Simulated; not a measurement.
`C[SiH2]C[SiH3]` + `OC(O)[SiH2]Cl` → `[SiH3]C[SiH2]Cl` + `C[SiH2]C(O)O`  (redistribution)

Isolated molecules relaxed with PBE0-D4/def2-TZVP; ΔE leaves out vibrations. CCSD(T)/CBS is the MP2 limit (def2-TZVPP, def2-QZVPP) plus CCSD(T) − MP2 in def2-TZVPP, frozen cores. DFT in def2-TZVPP. B3LYP here is the variant with VWN-RPA as its local correlation; programs differ in this. Each species was taken in one conformer, which may not be the lowest.

```tsv
level	ΔE (kJ/mol)	difference from CCSD(T)/CBS
PBE-D4	-5.0	0.8
PBE0-D4	-4.9	0.9
ωB97M-V	-5.6	0.2
B2PLYP	-6.5	-0.7
PBE	-6.5	-0.7
r2SCAN	-6.1	-0.3
PBE0	-6.2	-0.4
B3LYP	-6.9	-1.1
HF/def2-TZVPP	-6.4	-0.6
SCS-MP2/def2-TZVPP	-6.0	-0.2
CCSD/def2-TZVPP	-5.9	-0.1
CCSD(T)/def2-TZVPP	-5.8	0.0
HF/def2-QZVPP	-6.4	-0.6
HF/CBS(def2)	-6.4	-0.6
MP2/CBS(def2)	-5.8	0.0
CCSD/CBS(def2)	-5.8	0.0
CCSD(T)/CBS	-5.8	0
```

Largest T1 diagnostic among the species: 0.011.

CCSD(T)/CBS has its own doubt, a few kJ/mol and more with outer-core shells, so smaller differences from it don't rank the levels.

Wall-clock times of runs on species here: PBE0-D4/def2-TZVP vibrational analysis (2 runs), 2.2 to 3.5 min each. They ran on 4 threads of Arm Neoverse V2 (where recorded). Some shared hosts; development build.
